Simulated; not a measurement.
Reactions of FH$_{6}$NOSi$_{2}$ (`N[SiH2][SiH](O)F`).

Computed with an electronic-structure code on PBE0-D4/def2-TZVP structures; ΔE is electronic, products minus reactants. CBS: MP2 limit from def2 TZ/QZ plus the TZ coupled-cluster correction, frozen cores. This one scheme is used for every species, atoms too. DFT in def2-TZVPP. No spin–orbit coupling; open shells (•) take unrestricted orbitals. Spin–orbit coupling would lower the free atoms: a little for F, O, Si. Bonds to Br are less sure, by a few kJ/mol each and by 10 to 20 or more in all where they break to atoms, as the def2 sets lack core-valence functions. Scalar relativity is left out up to krypton. One conformer a species, not always the lowest.

```csv
reaction,ωB97M-V (kJ/mol),MP2/CBS(def2) (kJ/mol),CCSD(T)/CBS(def2) (kJ/mol)
`N[SiH2][SiH](O)F` + `F[Si]Br` → `N[SiH2][SiH](F)Br` + `O[Si]F`,-18,-22,-19
`N[SiH2][SiH](O)F` + H–F → `O[SiH](F)F` + `N[SiH3]`,-183,-183,-178
`N[SiH2][SiH](O)F` + `C[CH]([AlH2])CCl` → `O[SiH](F)[SiH2]Cl` + `C[CH]([AlH2])CN`,-30,-29,-30
`N[SiH2][SiH](O)F` → F• + 6 H• + N• + O• + 2 Si•,3883,3952,3891
`N[SiH2][SiH](O)F` + `CB(Cl)Br` → `O[SiH](F)[SiH2]Br` + `CB(N)Cl`,-109,-106,-107
`N[SiH2][SiH](O)F` → `O[SiH](F)N[SiH3]`,-104,-110,-104
`N[SiH2][SiH](O)F` + H–F → `O[SiH](F)[SiH2]F` + NH₃,-79,-76,-78
`N[SiH2][SiH](O)F` + HBr → `N[SiH2][SiH](F)Br` + H₂O,4,-7,-1
`N[SiH2][SiH](O)F` + `N[SiH](O)Cl` → `N[SiH2]O[SiH](N)Cl` + `O[SiH2]F`,-147,-155,-147
`N[SiH2][SiH](O)F` + `O=CC1CO1` → `O[Si@@H](F)[C@@H]1CO1` + `N[SiH2]C=O`,-8,-9,-6
```

Largest T1 diagnostic: 0.015, for `O[Si]F`.

Wall times of runs on species here (2 to 15 atoms): PBE0-D4/def2-TZVPP single point (24 runs), 0.15 to 4.9 s each on 2 to 4 threads, plus one NVIDIA H100 GPU for one of the runs; PBE0-D4/def2-TZVP vibrational analysis (17 runs), 0.8 s to 3.1 min each on 2 to 4 threads. They ran on various AMD EPYC and Arm Neoverse processors (where recorded). Some hosts and some GPUs were shared, and the program was a development build.
